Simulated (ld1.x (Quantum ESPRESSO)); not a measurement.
**How hard is this Cr TM potential?**

```json
{"Element": "Cr (Z = 24)", "Generator": "ld1.x (Quantum ESPRESSO) 7.5", "Type": "norm-conserving Troullier–Martins (Kleinman–Bylander form)", "Functional": "PBE", "Relativity": "scalar-relativistic", "Frozen core": "[Ar]", "Valence charge": "6", "Reference configuration": "3d5 4s1 4p0", "Partial waves": "4s (bound): rc 2.25 bohr; 4p (bound, empty): rc 2.95 bohr; 3d (bound): rc 1.05 bohr; 4f channel at 0.3 Ry: rc 2.80 bohr", "Local potential": "all-electron potential smoothed inside 2.80 bohr (lloc = -1)", "Core correction": "none"}
```

The pseudo-atom Hamiltonian at the reference potential is diagonalised in spherical Bessel functions j_l(qr) that vanish at 20 bohr, with q² up to the cutoff. All-electron valence levels (Ry): 4s -0.2945, 4p -0.0727, 3d -0.2141.

Task: How do the lowest levels (Ry) of each channel move with the cutoff, and are there ghosts?

Result:

```json
{"cutoff (Ry)": "8", "s #1": "-0.2930", "p #1": "-0.0726", "d #1": "0.0500", "d #2": "0.1330", "f #1": "0.1056", "Σ f·Δε (mRy)": "1322.1"}
{"cutoff (Ry)": "21", "s #1": "-0.2945", "p #1": "-0.0726", "d #1": "0.0498", "d #2": "0.1320", "f #1": "0.1056", "Σ f·Δε (mRy)": "1319.4"}
{"cutoff (Ry)": "45", "s #1": "-0.2945", "p #1": "-0.0726", "d #1": "0.0486", "d #2": "0.1267", "f #1": "0.1056", "Σ f·Δε (mRy)": "1313.2"}
{"cutoff (Ry)": "70", "s #1": "-0.2945", "p #1": "-0.0726", "d #1": "0.0291", "d #2": "0.0784", "f #1": "0.1056", "Σ f·Δε (mRy)": "1215.9"}
{"cutoff (Ry)": "120", "s #1": "-0.2945", "p #1": "-0.0726", "d #1": "-0.1891", "d #2": "0.0549", "f #1": "0.1056", "Σ f·Δε (mRy)": "124.8"}
{"cutoff (Ry)": "230", "s #1": "-0.2945", "p #1": "-0.0726", "d #1": "-0.2140", "d #2": "0.0546", "f #1": "0.1056", "Σ f·Δε (mRy)": "0.5"}
{"cutoff (Ry)": "400", "s #1": "-0.2945", "p #1": "-0.0726", "d #1": "-0.2141", "d #2": "0.0546", "f #1": "0.1056", "Σ f·Δε (mRy)": "0.0"}
```

Result: no extra level below or beside the all-electron valence levels (s, p, d, f tested); 10 mRy is reached at 160 Ry and 1 mRy at 180 Ry.

Its largest configuration-test error is -515 meV.

Cost: the calculation behind this needed 1.5 s of wall time on one thread (processor not recorded).
